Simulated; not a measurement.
Consider the ligand exchange at a B–C bond: `N#CB(F)Cl` + NH₃ → `NB(F)Cl` + `C#N`.

Isolated molecules relaxed with PBE0-D4/def2-TZVP; ΔE leaves out vibrations. CBS: MP2 limit from def2 TZ/QZ plus the TZ coupled-cluster correction, frozen cores. This one scheme is used for every species. Functionals use def2-TZVPP. B3LYP here is the variant with VWN-RPA as its local correlation; programs differ in this. HSE06 is defined as in plane-wave codes. Each species was taken in one conformer, which may not be the lowest.

`N#CB(F)Cl`:

```xyz
5

N    -1.956   -0.062   -0.878
C    -0.920   -0.065   -0.378
B     0.473   -0.051    0.277
F     0.734   -0.897    1.238
Cl    1.669    1.075   -0.260
```

NH₃:

Cartesian coordinates in Å:
```
N 0.161 -0.203 -0.112
H -0.365 0.294 -0.821
H -0.510 -0.576 0.548
H 0.714 0.485 0.384
```

`NB(F)Cl`:

```xyz
6

N     0.493    0.262    0.548
B    -0.308   -0.178   -0.496
F     0.121   -0.114   -1.752
Cl   -1.919   -0.836   -0.198
H     0.201    0.228    1.507
H     1.412    0.638    0.391
```

`C#N`:

Cartesian coordinates in Å:
```
C -0.019 -0.013 -0.010
N 0.849 0.576 0.450
H -0.829 -0.562 -0.440
```

| level | ΔE (kcal/mol) | difference from CCSD(T)/CBS |
| --- | --- | --- |
| LDA (SPW92) | -22.4 | -0.9 |
| PBE-D4 | -19.8 | 1.7 |
| revPBE-D4 | -19.4 | 2.1 |
| BLYP-D4 | -20.0 | 1.5 |
| r2SCAN-D4 | -21.1 | 0.4 |
| B97M-V | -19.9 | 1.6 |
| PBE0-D4 | -21.3 | 0.2 |
| B3LYP-D4 | -21.3 | 0.2 |
| r2SCAN0-D4 | -22.4 | -0.9 |
| HSE06-D4 | -21.3 | 0.2 |
| BHLYP-D4 | -22.9 | -1.4 |
| CAM-B3LYP-D4 | -22.7 | -1.2 |
| ωB97X-V | -22.0 | -0.5 |
| ωB97M-V | -22.1 | -0.6 |
| B2PLYP | -21.3 | 0.2 |
| PBE-QIDH | -22.0 | -0.5 |
| PBE | -19.8 | 1.7 |
| BLYP | -19.8 | 1.7 |
| r2SCAN | -21.2 | 0.3 |
| PBE0 | -21.4 | 0.1 |
| B3LYP | -21.3 | 0.2 |
| r2SCANh | -21.7 | -0.2 |
| BHLYP | -23.0 | -1.5 |
| CAM-B3LYP | -22.8 | -1.3 |
| LC-ωPBE | -22.9 | -1.4 |
| RPA@PBE/def2-TZVPP | -20.0 | 1.5 |
| HF/def2-SVP | -25.7 | -4.2 |
| MP2/def2-SVP | -23.0 | -1.5 |
| CCSD/def2-SVP | -23.6 | -2.1 |
| CCSD(T)/def2-SVP | -22.9 | -1.4 |
| HF/def2-TZVPP | -24.0 | -2.5 |
| MP2/def2-TZVPP | -21.0 | 0.5 |
| CCSD/def2-TZVPP | -21.8 | -0.3 |
| CCSD(T)/def2-TZVPP | -21.2 | 0.3 |
| HF/def2-QZVPP | -23.8 | -2.3 |
| MP2/def2-QZVPP | -21.2 | 0.3 |
| SCS-MP2/def2-QZVPP | -21.2 | 0.3 |
| HF/CBS(def2) | -23.8 | -2.3 |
| MP2/CBS(def2) | -21.4 | 0.1 |
| CCSD/CBS(def2) | -22.2 | -0.7 |
| CCSD(T)/CBS | -21.5 | 0 |

Largest T1 diagnostic among the species: 0.014.

From r2SCAN to r2SCAN0 (25 % exact exchange), in def2-TZVPP and without D4, ΔE moves by −1.2 kcal/mol. Leaving LDA and LC-ωPBE aside and taking each functional with its dispersion term where it has one, the values spread over 3.5 kcal/mol, from BHLYP-D4 to revPBE-D4. LDA lies −2.6 kcal/mol from PBE without D4. In def2-TZVPP, CCSD(T) changes the Hartree–Fock value by +2.8 kcal/mol (the triples alone add +0.7 kcal/mol) and MP2 changes it by +2.9 kcal/mol.

CCSD(T)/CBS has its own doubt, a few kJ/mol and more with outer-core shells, so smaller differences from it don't rank the levels.

Wall times of runs on species here (3 to 6 atoms): BLYP-D4/def2-TZVPP single point (4 runs), 0.3 to 2.2 s each; CCSD(T)/def2-SVP single point (4 runs), 0.25 to 3.1 s each; B3LYP-D4/def2-TZVPP single point (4 runs), 0.35 to 4.3 s each; r2SCAN-D4/def2-TZVPP single point (4 runs), 0.6 to 4.9 s each; HSE06-D4/def2-TZVPP single point, 4.2 s; PBE0-D4/def2-TZVP vibrational analysis (4 runs), 3.6 to 89 s each. They ran on 2 threads of AMD EPYC 7R13 (where recorded). Some hosts were shared, so the times are rough. The program was a development build.
